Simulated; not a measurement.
System: InF, charge 0, multiplicity 3. SMILES: [F][In]
Structure (B3LYP-D3(BJ)/def2-TZVP minimum search):
```xyz
2

In     0.0000     0.0000    -0.3080
F      0.0000     0.0000     1.6767
```
Charge 0, spin multiplicity 3. This triplet is an excited state: the ground state of InF is a closed-shell singlet. The values below are for electron attachment to the triplet, so they include its excitation energy and lie far above the electron affinity of ground-state InF.

Property: vertical electron affinity (to the doublet state of charge -1; a negative value means that the extra electron is unbound and the number depends on the basis; each state is the SCF solution reached for its spin), in eV. Conventions: valence correlation only, UHF/UKS for unpaired electrons, spin-orbit terms neglected. Frozen are the shells of the preceding noble gas and the d and f shells that filled before the atom's block. Past Kr the def2 sets carry scalar-relativistic core potentials. Anions need diffuse functions: plain sets have none, and the def2-D sets add few, on some elements no p functions. Basis-set limits of correlation are two-point, X^-3; Hartree-Fock from the larger set. The bracket is a focal-point correction in the basis named.

```tsv
level	program	vertical electron affinity (eV)
PBE/def2-TZVPD	unnamed code	3.89
CAM-B3LYP/def2-TZVPD	unnamed code	3.97
MP2/def2-TZVPPD	unnamed code	3.20
RI-MP2/def2-TZVPPD	unnamed code	3.20
SCS-MP2/def2-SVPD	unnamed code	3.12
SCS-MP2/def2-QZVPPD	unnamed code	3.40
RI-MP2/CBS(def2-TZVPPD,def2-QZVPPD)+[CCSD(T)-MP2]/def2-SVPD	unnamed code	3.57
RI-MP2/CBS(def2-TZVPPD,def2-QZVPPD)+[CCSD(T)-MP2]/def2-TZVPPD	unnamed code	3.55
RI-MP2/CBS(def2-TZVPPD,def2-QZVPPD)+[CCSD(T)-MP2]/def2-QZVPPD	unnamed code	3.53
```
